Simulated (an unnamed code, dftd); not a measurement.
Species: SiF2, charge 0, singlet. SiF2 (SMILES F[Si]F).
B3LYP-D3(BJ)/def2-TZVP minimum from the unnamed code:
```xyz
3

Si     0.0153     0.0127     0.5768
F      1.0240    -0.6902    -0.4611
F     -1.0478     0.6704    -0.4362
```
Charge 0, spin multiplicity 1.

Property: enthalpy of formation at 298 K (by atomisation, with harmonic B3LYP-D3(BJ) thermal terms and the atoms' measured values of the G2/97 table; no spin-orbit terms), in kJ/mol. Radicals and triplets start from unrestricted determinants; spin-orbit coupling is neglected. Correlated methods leave the cores frozen. Rows without X2C or -DK are non-relativistic. CBS(X,Y): correlation extrapolated as X^-3, Hartree-Fock from the larger set (Q,5: extrapolated as (X+1)exp(-9√X)). A bracket is a step between two methods taken in the basis named. Functionals run without relativity, which enters their misses. '+ core + X2C': CCSD(T) terms for core correlation (cc-pwCVTZ, 1s frozen past Ne) and scalar relativity (cc-pVTZ-DK). The restricted determinant of F2Si (F[Si]F, singlet) is unstable towards broken spin symmetry in at least one set run.

```csv
level,program,enthalpy of formation at 298 K (kJ/mol),difference against the last row
HF/cc-pV(5+d)Z,unnamed code,-280.6,359.3
B3LYP/def2-TZVPD,unnamed code,-608.8,31.1
PBE0-D4/def2-TZVPD,unnamed code + dftd4,-594.6,45.3
CAM-B3LYP-D3(BJ)/def2-TZVPD,unnamed code + dftd3,-631.4,8.5
MP2/cc-pV(5+d)Z,unnamed code,-695.1,-55.2
CCSD/cc-pV(T+d)Z,unnamed code,-560.7,79.2
CCSD/cc-pV(Q+d)Z,unnamed code,-594.6,45.3
CCSDT(Q)/cc-pV(D+d)Z,unnamed code,-465.6,174.3
"CCSD(T)/CBS(cc-pV(Q+d)Z,cc-pV(5+d)Z) + [CCSDT(Q) - CCSD(T)]/cc-pV(T+d)Z + core + X2C",unnamed code,-639.9,0.0
```
